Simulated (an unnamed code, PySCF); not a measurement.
Molecule: H3O, charge 0, multiplicity 2. 
Structure (B3LYP-D3(BJ)/def2-TZVP (unnamed code) minimum search):
```xyz
4

O      0.2540     0.2696     0.0104
H     -0.6053    -0.1667    -0.0041
H      0.8995    -0.4438    -0.0240
H     -2.3263    -1.5462    -0.0550
```
Charge 0, spin multiplicity 2.

Property: atomisation energy (electronic, to ground-state atoms), in eV. Correlated levels leave the core frozen unless marked. Open shells are spin-unrestricted. Spin-orbit coupling is left out. No relativistic terms. The coupled-cluster limit lacks core correlation, which all-electron functionals hold. Basis-set limits of correlation are two-point, X^-3; Hartree-Fock from the larger set. The bracket is a focal-point correction in the basis named.

```csv
level,program,atomisation energy (eV)
HF/def2-SVPD,unnamed code,6.81
BLYP/def2-TZVPD,unnamed code,10.03
TPSS-D4/def2-TZVPD,PySCF + dftd4,9.88
PBE0/6-31G*,unnamed code,9.33
TPSSh/def2-TZVPD,PySCF,9.79
MP2/def2-SVP,unnamed code,9.29
MP2/def2-SVPD,unnamed code,9.78
RI-MP2/def2-QZVPPD,unnamed code,10.19
SCS-MP2/6-31G*,unnamed code,8.65
SCS-MP2/aug-cc-pVTZ,unnamed code,10.04
CCSD/STO-3G,unnamed code,7.50
CCSD/def2-SVP,unnamed code,9.14
CCSD/cc-pVTZ,unnamed code,9.62
CCSD(T)/STO-3G,unnamed code,7.50
CCSD(T)/6-31G*,unnamed code,8.55
CCSD(T)/cc-pwCVTZ,unnamed code,9.76
CCSD(T)/def2-QZVPP,unnamed code,10.00
CCSD(T) with core electrons/cc-pwCVTZ,unnamed code,9.77
"RI-MP2/CBS(def2-TZVPP,def2-QZVPP)+[CCSD(T)-MP2]/def2-QZVPP",unnamed code,10.13
"CCSD(T)/CBS(def2-TZVPPD,def2-QZVPPD)",unnamed code,10.11
"CCSD(T)/CBS(aug-cc-pVTZ,aug-cc-pVQZ)",unnamed code,10.11
```
